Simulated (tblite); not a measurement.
C₃H₄F₂O₂.
Numbering: `[CH3:1][O:2][C@@H:3]1[O:4][C:5]1([F:6])[F:7]` (hydrogens: H8, H9, H10 on C1; H11 on C3)

Computed with GFN2-xTB (tblite), gas phase: Langevin dynamics at 300 K from the optimised GFN2-xTB geometry, time step 0.5 fs, friction 0.01 fs⁻¹, 2000 steps. The instantaneous temperature is 2·E(kin)/(3Nk) with all 3N coordinates.

| t (fs) | T (K) | E(pot) above start (eV) | C1–O2 (Å) | O2–C3 (Å) | C3–O4 (Å) | O4–C5 (Å) | C5–F6 (Å) | C1–H8 (Å) | C1–O2–C3–O4 (°) |
| --- | --- | --- | --- | --- | --- | --- | --- | --- | --- |
| 0 | 263 | 0.000 | 1.425 | 1.351 | 1.441 | 1.344 | 1.329 | 1.092 | -80 |
| 25 | 145 | 0.266 | 1.425 | 1.367 | 1.455 | 1.345 | 1.347 | 1.050 | -83 |
| 50 | 209 | 0.297 | 1.450 | 1.377 | 1.459 | 1.357 | 1.314 | 1.119 | -86 |
| 75 | 223 | 0.329 | 1.470 | 1.378 | 1.405 | 1.364 | 1.322 | 1.108 | -91 |
| 100 | 288 | 0.229 | 1.412 | 1.366 | 1.510 | 1.322 | 1.340 | 1.072 | -98 |
| 125 | 212 | 0.306 | 1.375 | 1.352 | 1.441 | 1.388 | 1.331 | 1.092 | -94 |
| 150 | 246 | 0.387 | 1.438 | 1.367 | 1.436 | 1.380 | 1.288 | 1.137 | -100 |
| 175 | 262 | 0.411 | 1.449 | 1.354 | 1.513 | 1.360 | 1.381 | 1.104 | -102 |
| 200 | 389 | 0.326 | 1.391 | 1.333 | 1.404 | 1.356 | 1.321 | 1.103 | -105 |
| 225 | 290 | 0.325 | 1.414 | 1.375 | 1.413 | 1.308 | 1.308 | 1.095 | -103 |
| 250 | 279 | 0.307 | 1.468 | 1.364 | 1.437 | 1.324 | 1.301 | 1.106 | -106 |
| 275 | 302 | 0.249 | 1.430 | 1.325 | 1.455 | 1.368 | 1.319 | 1.092 | -95 |
| 300 | 352 | 0.220 | 1.402 | 1.342 | 1.463 | 1.351 | 1.369 | 1.077 | -95 |
| 325 | 237 | 0.343 | 1.414 | 1.372 | 1.478 | 1.314 | 1.314 | 1.081 | -85 |
| 350 | 323 | 0.333 | 1.430 | 1.370 | 1.401 | 1.362 | 1.374 | 1.126 | -82 |
| 375 | 227 | 0.294 | 1.430 | 1.350 | 1.518 | 1.302 | 1.339 | 1.129 | -75 |
| 400 | 337 | 0.287 | 1.423 | 1.373 | 1.351 | 1.406 | 1.320 | 1.085 | -67 |
| 425 | 204 | 0.361 | 1.430 | 1.377 | 1.483 | 1.358 | 1.290 | 1.077 | -59 |
| 450 | 325 | 0.269 | 1.429 | 1.341 | 1.462 | 1.372 | 1.321 | 1.117 | -71 |
| 475 | 270 | 0.327 | 1.413 | 1.345 | 1.446 | 1.326 | 1.291 | 1.111 | -75 |
| 500 | 235 | 0.389 | 1.386 | 1.357 | 1.396 | 1.338 | 1.338 | 1.119 | -85 |
| 525 | 275 | 0.357 | 1.461 | 1.378 | 1.467 | 1.340 | 1.377 | 1.143 | -87 |
| 550 | 316 | 0.302 | 1.482 | 1.351 | 1.478 | 1.348 | 1.375 | 1.087 | -81 |
| 575 | 251 | 0.321 | 1.417 | 1.339 | 1.404 | 1.377 | 1.345 | 1.049 | -79 |
| 600 | 256 | 0.261 | 1.395 | 1.361 | 1.489 | 1.333 | 1.325 | 1.101 | -74 |
| 625 | 180 | 0.521 | 1.450 | 1.389 | 1.430 | 1.312 | 1.336 | 1.153 | -75 |
| 650 | 371 | 0.317 | 1.425 | 1.320 | 1.430 | 1.340 | 1.348 | 1.154 | -67 |
| 675 | 264 | 0.388 | 1.425 | 1.327 | 1.465 | 1.361 | 1.343 | 1.071 | -66 |
| 700 | 270 | 0.392 | 1.477 | 1.363 | 1.445 | 1.384 | 1.339 | 1.035 | -72 |
| 725 | 278 | 0.309 | 1.438 | 1.379 | 1.460 | 1.344 | 1.330 | 1.098 | -78 |
| 750 | 350 | 0.308 | 1.372 | 1.358 | 1.446 | 1.369 | 1.348 | 1.174 | -85 |
| 775 | 316 | 0.359 | 1.402 | 1.336 | 1.491 | 1.340 | 1.328 | 1.172 | -79 |
| 800 | 376 | 0.322 | 1.478 | 1.345 | 1.386 | 1.390 | 1.339 | 1.085 | -80 |
| 825 | 314 | 0.432 | 1.461 | 1.360 | 1.461 | 1.358 | 1.303 | 1.027 | -83 |
| 850 | 416 | 0.373 | 1.404 | 1.407 | 1.427 | 1.325 | 1.315 | 1.086 | -82 |
| 875 | 394 | 0.464 | 1.395 | 1.392 | 1.418 | 1.319 | 1.279 | 1.147 | -83 |
| 900 | 318 | 0.301 | 1.485 | 1.349 | 1.456 | 1.345 | 1.343 | 1.090 | -80 |
| 925 | 318 | 0.395 | 1.498 | 1.341 | 1.449 | 1.372 | 1.325 | 1.026 | -84 |
| 950 | 354 | 0.450 | 1.429 | 1.340 | 1.451 | 1.381 | 1.351 | 1.082 | -76 |
| 975 | 290 | 0.513 | 1.364 | 1.299 | 1.524 | 1.336 | 1.335 | 1.138 | -67 |
| 1000 | 322 | 0.430 | 1.505 | 1.351 | 1.407 | 1.396 | 1.333 | 1.087 | -56 |

**Question.** From 500 fs on, how do temperature and potential energy compare with equipartition?

**Answer.** The mean temperature of these 21 frames is 308 K against the target 300 K, and the mean potential energy 0.38 eV against 27 × kT/2 = 0.35 eV for 27 classical harmonic modes. For 11 atoms in a canonical ensemble the temperature itself scatters by T·√(2/(3N)) = 74 K; here its standard deviation is 56 K. The whole run lasts only 10 friction times of 100 fs, so these averages carry a wide statistical error.

**Question.** What are the kinetic and total energies of the listed frame with the highest potential energy?

**Answer.** The one at 625 fs, 0.521 eV above the start. Its kinetic energy is 3NkT/2 = 0.256 eV at 180 K, so the sum is 0.78 eV; over the listed frames the sum runs from 0.37 to 1.02 eV, since the thermostat adds and removes energy.

**Question.** How much do the listed bonds fluctuate from 500 fs on?

**Answer.** 
```csv
bond,at the start (Å),mean (Å),standard deviation (Å)
C1–O2,1.425,1.436,0.041
O2–C3,1.351,1.354,0.025
C3–O4,1.441,1.447,0.033
O4–C5,1.344,1.353,0.023
C5–F6,1.329,1.336,0.021
C1–H8,1.092,1.101,0.045
```

The motion is classical and holds no zero-point motion.

What follows is the cost of the whole dynamics run. On Arm Neoverse N1, one thread, shared host, this took 12 s of wall time and 0.18 GiB of memory at its peak.
